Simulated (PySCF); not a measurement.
Compound: trans-Ru(CN)2(CO)4, C6N2O4Ru (singlet state).
Bonds: Ru1–C2, Ru1–C4, Ru1–C6, Ru1–C8, Ru1–C10, Ru1–C12, C2–N3, C4–N5, C6–O7, C8–O9, C10–O11, C12–O13.

Computed by this run: PBE0-D3(BJ)/def2-SVP geometry optimisation, gas phase, def2 core potentials past Kr in PySCF 2.14.0; density fitting, grid level 1; the optimiser is geomeTRIC in internal coordinates, started from a GFN2-xTB structure with every atom displaced at random (about 0.03 Å).

Step 0: E = -19939.9577 eV
```
atom  x, y, z in Å  |  force x, y, z in eV/Å
Ru1     0.0614   -0.0764    0.0131   -1.750   4.177  -0.742
C2     -0.0274   -0.0215    2.0232    0.310  -0.340  -4.513
N3     -0.0771   -0.0193    3.1456   -0.260   0.115   5.345
C4      0.1108    0.0155   -2.0391   -0.337  -0.438  -0.967
N5      0.0092   -0.0069   -3.2021    0.204   0.157   0.723
C6      1.8883    0.0229   -0.0023    7.711  -0.967   0.397
O7      3.0630    0.0070    0.0038   -4.541   0.400  -0.148
C8     -1.8533    0.0074   -0.0276   -7.782  -0.921   0.631
O9     -3.0394    0.0009    0.0355    6.185   0.301  -0.515
C10    -0.0174    1.8928    0.0426    0.288   1.727  -0.085
O11    -0.0424    3.0256    0.0489   -0.077  -0.865   0.042
C12     0.0261   -1.8968    0.0154    0.196  -0.392  -0.199
O13    -0.0712   -3.0032   -0.0348   -0.148  -2.953   0.033
```

Step 1: E = -19940.8992 eV
```
atom  x, y, z in Å  |  force x, y, z in eV/Å
Ru1     0.0339   -0.0278   -0.0029   -0.292   1.070  -0.070
C2      0.0183   -0.0175    2.0517   -0.132  -0.098  -0.586
N3      0.0059   -0.0247    3.2094    0.016   0.034   0.560
C4      0.0355    0.0421   -2.0690   -0.113  -0.264   0.249
N5     -0.0699    0.0304   -3.2259    0.097   0.091  -0.080
C6      1.9716   -0.0311    0.0653    1.060  -0.071  -0.086
O7      3.1079   -0.0560    0.1002   -0.895   0.064   0.006
C8     -1.9484   -0.0036   -0.0690   -0.396  -0.273   0.316
O9     -3.0814   -0.0021   -0.0525    0.623   0.061  -0.148
C10    -0.0243    1.9825    0.0117    0.206  -0.497  -0.029
O11    -0.0512    3.1094    0.0165   -0.041  -0.020   0.013
C12     0.0437   -1.9628    0.0047   -0.251   0.012  -0.239
O13    -0.0110   -3.0908   -0.0181    0.120  -0.112   0.093
```

Step 2: E = -19940.9161 eV
```
atom  x, y, z in Å  |  force x, y, z in eV/Å
Ru1     0.0244   -0.0203    0.0020   -0.028   0.563  -0.076
C2     -0.0778   -0.0072    2.0542    0.157  -0.105   0.225
N3     -0.1347   -0.0038    3.2168   -0.023   0.027  -0.213
C4      0.0555    0.0202   -2.0509   -0.197  -0.134   0.017
N5     -0.0105    0.0127   -3.2110    0.092   0.052  -0.045
C6      1.9756    0.0483   -0.0166   -0.357  -0.389   0.228
O7      3.1017    0.0770   -0.0268    0.410   0.089  -0.065
C8     -1.9485   -0.0669   -0.0075    0.769   0.185  -0.001
O9     -3.0715   -0.0909    0.0119   -0.648  -0.040  -0.025
C10     0.0796    1.9571    0.0341   -0.357  -0.353  -0.048
O11     0.1077    3.0833    0.0520    0.072   0.195   0.019
C12    -0.0085   -1.9658   -0.0109    0.051  -0.289  -0.038
O13    -0.0624   -3.0959   -0.0252    0.059   0.198   0.023
```

Problem. Estimate the geometry and energy of step 3. (The exact step hangs on the optimiser's Hessian estimate; all steps are aligned on step 2, rigid shifts and turns removed.)

Solution. E = -19940.9459 eV, largest force 0.487 eV/Å
```
atom  x, y, z in Å  |  force x, y, z in eV/Å
Ru1     0.0255   -0.0013   -0.0015   -0.150  -0.063   0.049
C2     -0.0447   -0.0031    2.0510    0.093  -0.034   0.318
N3     -0.0854   -0.0022    3.2148   -0.010   0.006  -0.278
C4      0.0394    0.0276   -2.0503   -0.100  -0.052  -0.116
N5     -0.0175    0.0265   -3.2113    0.066   0.025   0.020
C6      1.9804   -0.0355    0.0084   -0.427   0.222   0.066
O7      3.1059   -0.0549    0.0106    0.483  -0.053  -0.012
C8     -1.9380   -0.0095   -0.0175    0.477   0.038  -0.015
O9     -3.0629   -0.0102   -0.0160   -0.485  -0.023  -0.010
C10    -0.0072    1.9568    0.0259    0.145  -0.077  -0.023
O11    -0.0250    3.0840    0.0438   -0.030   0.180   0.008
C12     0.0368   -1.9498   -0.0150   -0.107  -0.344  -0.006
O13     0.0232   -3.0806   -0.0204    0.045   0.176   0.001
```

The energy changes by -0.0298 eV. The first-order estimate −F·Δx gives -0.0795 eV and the mean of the old and new forces, exact on a quadratic surface, -0.0300 eV. The step makes an angle of 80° with the force vector and moves no atom by more than 0.137 Å.

What follows is the cost of the whole optimisation. Hardware: Arm Neoverse V2, one thread, no GPU (shared host). Cost: 5.0 min of wall time, 0.95 GiB resident at most.
